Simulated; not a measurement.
Input:

Input:
```yaml
crystal:
  periodic: [false, false, false]
  atoms:
    - {symbol: Fe, position_ang: [-0.00670535, -0.02038915, -0.83384623]}
    - {symbol: H, position_ang: [0.01009245, 0.03699782, 0.84767721]}
basis:
  gaussian:
    orbitals: def2-TZVP
hamiltonian:
  xc: b3lyp
  dispersion: d3bj
magnetization: {spin_polarized: true, initial_magnetization: 5}
relax: {f_tol: 0.002, max_steps: 150}
```

### Question
Predict the final energy.

### Answer
-1264.26409 Eh (B3LYP-D3(BJ)/def2-TZVP). The basis has 51 functions.

The spin state was set by rule; other spins were not relaxed.
